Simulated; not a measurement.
Species: U3+. Configuration: [Xe] 4f14 5d10 5f3 6s1.75 6p6 6d0.25 (fractional occupations, a model configuration). Method: scalar-relativistic Kohn-Sham, TASK exchange with Perdew-Wang LDA correlation, spin-unpolarised, spherical densities, finite nucleus; meta-GGA in the generalised Kohn-Sham scheme; Fermi nuclear charge, rms radius 5.8571 fm; computed with a radial shooting solver on a logarithmic mesh with Libxc functionals.

Radial electron density D(r) = 4 pi r^2 rho(r):

r (bohr),D(r) (e/bohr)
0.001222,28.50
0.001434,34.74
0.001683,42.06
0.001975,50.49
0.002336,60.54
0.002742,71.13
0.003217,82.48
0.003776,94.19
0.004431,105.7
0.005199,116.1
0.006151,125.1
0.007218,130.7
0.00847,132.9
0.00994,131.4
0.01166,127.0
0.01369,121.4
0.01619,117.2
0.019,117.8
0.0223,125.5
0.02617,140.1
0.03071,158.5
0.03633,175.0
0.04263,180.8
0.05003,173.8
0.05871,158.2
0.06889,145.0
0.08085,144.8
0.09564,159.3
0.1122,172.8
0.1317,168.6
0.1546,143.6
0.1814,115.5
0.2128,106.0
0.2518,117.3
0.2955,125.2
0.3467,111.4
0.4069,81.19
0.4775,54.60
0.5648,42.23
0.6629,39.00
0.7779,34.20
0.9128,25.98
1.071,18.20
1.257,13.33
1.487,10.34
1.745,7.761
2.048,4.997
2.403,2.604
2.82,1.059
3.309,0.3355
3.915,0.08222
4.594,0.01925
5.391,0.004061
6.327,0.0007063

D(r) has 4 maxima, at r = 0.00861, 0.0423, 0.119, 0.293 bohr, and minima at 0.0173, 0.0746, 0.209 bohr, inside which lie 1.84, 10.82, 30.18 electrons.

The calculation behind this took 0.32 s on one thread (processor not recorded).
